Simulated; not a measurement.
Reactions of CH$_{6}$FNOSi, SMILES `CO[SiH](N)F`.

Calculated with an electronic-structure code (gas phase, PBE0-D4/def2-TZVP geometries, no zero-point term in ΔE). CCSD(T)/CBS adds triple-zeta CCSD(T) − MP2 to the extrapolated MP2 energy (def2 sets, frozen cores). This one scheme is used for every species. Functionals use def2-TZVPP. Open shells (•) are unrestricted, without spin–orbit coupling. For Ge, Se outer-core shells are correlated without core-valence functions, which leaves a few kJ/mol of doubt a bond. Scalar relativity is left out up to krypton. One conformer a species, not always the lowest.

```csv
reaction,ωB97M-V (kcal/mol),MP2/CBS(def2) (kcal/mol),PBE0-D4 (kcal/mol),CCSD/CBS(def2) (kcal/mol),CCSD(T)/CBS(def2) (kcal/mol)
`CO[SiH](N)F` + `O[SiH2]S[SiH2]F` → `CO[SiH2]S[SiH2]F` + `N[SiH](O)F`,0.4,0.3,0.5,0.5,0.3
`CO[SiH](N)F` + `C[SeH]` → `CO[SiH](F)[Se]C` + NH₃,3.2,0.8,1.0,2.8,1.8
`CO[SiH](N)F` + `F[C](F)F`• → `CO[Si](N)F`• + `FC(F)F`,-9.8,-12.5,-11.1,-10.5,-11.1
`CO[SiH](N)F` + `CNC` → `CN(C)[SiH](N)F` + CH₃OH,10.0,9.4,9.0,10.4,9.8
`CO[SiH](N)F` + `N=C=O` → `CO[SiH](F)N=C=O` + NH₃,-8.6,-9.9,-8.9,-9.5,-9.4
`CO[SiH](N)F` + CH₄ → `CO[SiH](C)N` + H–F,39.5,38.5,37.3,39.6,38.7
`CO[SiH](N)F` + `CS[SiH](N)F` → `N[Si@@H](F)S[Si@@H](N)F` + `COC`,16.1,17.2,14.4,17.5,16.9
`CO[SiH](N)F` + `CBO` → `CBO[SiH](N)F` + CH₃OH,2.2,1.8,1.9,1.4,1.6
`CO[SiH](N)F` + `C#C[SeH]` → `C#C[Se]C` + `N[SiH](O)F`,-14.5,-18.0,-15.1,-15.2,-15.8
`CO[SiH](N)F` + `[NH2][GeH2][OH]` → `[NH2][GeH2][O][SiH](N)F` + CH₃OH,-7.1,-6.8,-7.2,-6.8,-7.0
```

Largest T1 diagnostic: 0.018, for `N=C=O`.

Wall-clock times of runs on species here (2 to 15 atoms): PBE0-D4/def2-TZVPP single point (27 runs), 0.15 to 27 s each on 2 to 4 threads, plus one NVIDIA H100 GPU for 8 of the runs; PBE0-D4/def2-TZVP vibrational analysis (19 runs), 1.2 s to 3.3 min each on 2 to 4 threads, plus one NVIDIA H100 GPU for 2 of the runs. They ran on various AMD EPYC and Arm Neoverse processors (where recorded). Some hosts and some GPUs were shared, so the times are rough. The program was a development build.
